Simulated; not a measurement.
Neutral moscovium, 115 electrons, occupied as [Rn] 5f14 6d10 7s2 7p3 (a chosen configuration; the ground configuration is not known). Method: non-relativistic Kohn-Sham, PBE, spin-polarised, spherical densities, point nucleus; open shells are filled with parallel spins first (spin-orbit coupling, left out, can overturn this in heavy ions); relativity is left out, which matters for an element this heavy; computed with a radial shooting solver on a logarithmic mesh with Libxc functionals.

Local quantities along the radius. ELF = 1/(1 + alpha^2) is the electron localisation function; alpha = (tau - tau_W)/tau_unif compares the Pauli kinetic energy density with that of the uniform gas (summed over spins); 4 pi r^2 rho is in e/bohr; s = |grad rho|/(2 (3 pi^2)^(1/3) rho^(4/3)) is the reduced gradient; -r V(r) is the screened charge that the Kohn-Sham potential of spin up presents (atomic units).

| r (bohr) | ELF | alpha | 4 pi r^2 rho | s | -r V(r) |
|---|---|---|---|---|---|
| 0.001349 | 0.999 | 0.03203 | 18.55 | 0.3983 | 114.0 |
| 0.001858 | 0.999 | 0.03751 | 31.30 | 0.4137 | 113.5 |
| 0.002579 | 0.998 | 0.04695 | 51.12 | 0.4361 | 113.0 |
| 0.003552 | 0.996 | 0.06358 | 77.63 | 0.4675 | 112.2 |
| 0.004892 | 0.991 | 0.09635 | 108.6 | 0.5120 | 111.2 |
| 0.006791 | 0.971 | 0.1717 | 137.1 | 0.5744 | 109.7 |
| 0.009352 | 0.887 | 0.3561 | 150.5 | 0.6443 | 107.8 |
| 0.01288 | 0.608 | 0.8033 | 146.4 | 0.6659 | 105.4 |
| 0.01788 | 0.346 | 1.374 | 143.0 | 0.4995 | 102.1 |
| 0.02462 | 0.455 | 1.093 | 169.6 | 0.2811 | 98.15 |
| 0.0339 | 0.681 | 0.6844 | 213.6 | 0.2957 | 93.18 |
| 0.04707 | 0.605 | 0.8076 | 217.6 | 0.4014 | 86.88 |
| 0.06481 | 0.397 | 1.231 | 198.7 | 0.3153 | 79.53 |
| 0.08926 | 0.584 | 0.8441 | 223.9 | 0.2250 | 71.16 |
| 0.1239 | 0.568 | 0.8722 | 206.4 | 0.3660 | 61.58 |
| 0.1706 | 0.394 | 1.241 | 170.8 | 0.2237 | 51.62 |
| 0.235 | 0.697 | 0.6594 | 178.8 | 0.2886 | 41.78 |
| 0.3262 | 0.353 | 1.355 | 94.49 | 0.5294 | 32.17 |
| 0.4492 | 0.542 | 0.9188 | 81.76 | 0.1440 | 23.72 |
| 0.6186 | 0.646 | 0.7404 | 67.64 | 0.4439 | 16.34 |
| 0.852 | 0.330 | 1.425 | 31.52 | 0.4595 | 10.62 |
| 1.183 | 0.672 | 0.6985 | 21.93 | 0.4386 | 6.575 |
| 1.629 | 0.491 | 1.018 | 10.05 | 0.7707 | 3.867 |
| 2.243 | 0.314 | 1.480 | 3.863 | 0.7909 | 2.295 |
| 3.114 | 0.723 | 0.6191 | 2.011 | 0.8581 | 1.509 |
| 4.288 | 0.736 | 0.5989 | 0.7368 | 1.593 | 0.9255 |
| 5.905 | 0.315 | 1.476 | 0.1318 | 3.488 | 0.5585 |
| 8.197 | 0.022 | 6.692 | 0.009665 | 10.16 | 0.3725 |
| 11.29 | 0.000 | 63.10 | 0.0002342 | 42.94 | 0.1321 |

On this mesh the ELF has minima near r = 0.018, 0.065, 0.17, 0.38, 0.85, 2.2 bohr, which separate the shells, and maxima near 0.040 (0.69), 0.10 (0.65), 0.23 (0.70), 0.53 (0.71), 1.2 (0.67), 3.7 (0.79).

Self-consistent cycle (total energy in hartree, residual of the potential): 1: -43587.09463, 8e+00; 2: -43589.02868, 4e+00; 3: -43589.51945, 9e-01; 4: -43589.52415, 9e-02; 5: -43589.52496, 5e-03; 6: -43589.52496, 6e-04; 7: -43589.52497, 1e-04; 8: -43589.52497, 3e-05; 9: -43589.52497, 1e-06; 10: -43589.52497, 4e-07; 11: -43589.52497, 1e-07; 12: -43589.52497, 9e-08; 13: -43589.52497, 4e-09.

The run behind this took 0.39 s of wall time on one thread (processor not recorded).
